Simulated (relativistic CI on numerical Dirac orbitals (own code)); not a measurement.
Calculated levels, Hs⁵⁷⁺

These numbers are calculated, not measured: Dirac-Coulomb-Breit CI, separate exchange-only KLI orbitals for each configuration, a model potential for QED, unscaled Slater integrals (own radial code, finite nucleus).

Configurations in the expansion (outside the closed core [Ar] 3d10 4p6 4d10): 4s2 4f5, 4s2 4f4 5s, 4s2 4f4 5p, 4s2 4f3 5s2, 4s 4f6, 4s2 4f3 5s 5p, 4s2 4f3 5p2, 4s2 4f4 6s. Levels of other configurations are missing.

The lowest level is 4s2 4f5 4G°_5/2, with 34 % of that term; Hund's rules for 4s2 4f5 give 6H° with J = 5/2, of which the calculation keeps J, while another term leads.

```csv
No.,Configuration,Term,J,E (eV),%,Next component (%),jj configuration (%)
1,4s2 4f5,4G°,5/2,0.0000,34,23 2F°,4f5/2^5 (97)
2,4s2 4f5,4G°,7/2,29.7771,39,37 6H°,4f5/2^4 4f7/2 (98)
3,4s2 4f5,6H°,5/2,31.5971,30,15 4D°,4f5/2^4 4f7/2 (96)
4,4s2 4f5,4F°,3/2,32.6485,39,28 6F°,4f5/2^4 4f7/2 (98)
5,4s2 4f5,4D°,1/2,35.2434,36,32 6F°,4f5/2^4 4f7/2 (96)
6,4s2 4f5,2L°,15/2,35.5743,30,23 2K°,4f5/2^4 4f7/2 (99)
7,4s2 4f5,2H°,9/2,37.2631,24,17 4I°,4f5/2^4 4f7/2 (94)
8,4s2 4f5,2I°,11/2,38.9165,21,20 4I°,4f5/2^4 4f7/2 (96)
9,4s2 4f5,2K°,13/2,39.7338,23,21 4L°,4f5/2^4 4f7/2 (95)
10,4s2 4f5,2G°,7/2,42.3871,21,14 4F°,4f5/2^4 4f7/2 (90)
11,4s2 4f5,2H°,9/2,45.7306,18,17 2G°,4f5/2^4 4f7/2 (90)
12,4s2 4f5,2D°,5/2,48.1775,19,18 2F°,4f5/2^4 4f7/2 (93)
13,4s2 4f5,2H°,11/2,49.7834,24,20 4G°,4f5/2^4 4f7/2 (90)
14,4s2 4f5,4P°,3/2,51.1155,26,21 2P°,4f5/2^4 4f7/2 (96)
15,4s2 4f5,6H°,9/2,63.8079,40,20 4G°,4f5/2^3 4f7/2^2 (94)
16,4s2 4f5,4D°,7/2,64.6425,27,22 2F°,4f5/2^4 4f7/2 (89)
17,4s2 4f5,6F°,5/2,65.4580,35,25 2F°,4f5/2^3 4f7/2^2 (97)
18,4s2 4f5,4M°,15/2,66.1917,36,32 4I°,4f5/2^3 4f7/2^2 (98)
19,4s2 4f5,6F°,7/2,66.9268,22,18 2G°,4f5/2^3 4f7/2^2 (91)
20,4s2 4f5,4F°,3/2,67.1087,45,32 6F°,4f5/2^3 4f7/2^2 (97)
21,4s2 4f5,6H°,11/2,67.1851,39,23 4K°,4f5/2^3 4f7/2^2 (92)
22,4s2 4f5,2P°,1/2,67.5941,48,45 6F°,4f5/2^3 4f7/2^2 (96)
23,4s2 4f5,4L°,13/2,68.1330,31,27 6H°,4f5/2^3 4f7/2^2 (94)
24,4s2 4f5,4M°,17/2,68.3073,52,20 2L°,4f5/2^3 4f7/2^2 (99)
25,4s2 4f5,4F°,5/2,70.6059,19,17 4P°,4f5/2^3 4f7/2^2 (91)
26,4s2 4f5,4G°,7/2,71.4263,37,16 4H°,4f5/2^3 4f7/2^2 (95)
27,4s2 4f5,4I°,9/2,72.0240,25,25 6F°,4f5/2^3 4f7/2^2 (91)
28,4s2 4f5,2N°,21/2,72.4895,46,35 2O°,4f5/2^3 4f7/2^2 (99)
29,4s2 4f5,4L°,15/2,72.6207,47,22 4K°,4f5/2^3 4f7/2^2 (97)
30,4s2 4f5,2N°,19/2,72.6481,38,26 4M°,4f5/2^3 4f7/2^2 (97)
```

Energies count from the lowest computed level; ° marks odd parity. Filled j subshells are mostly left out of the jj labels.

The mean weight of the leading LS term, summed over parents, in these 30 levels is 32 %, and that of the leading jj configuration (from the same eigenvectors) 95 %, so jj coupling describes them better and the LS labels are nominal.

At this charge energies of transitions that change n are usually good to better than 1 %, and those within a shell (Δn = 0) to a few per cent.

LS names give the leading component of a level, which can be under half, so a name can repeat, a term be missing and a line seem to break the LS rules.

Run time: the calculation behind this took 1.2 s of wall time on one thread (processor not recorded).
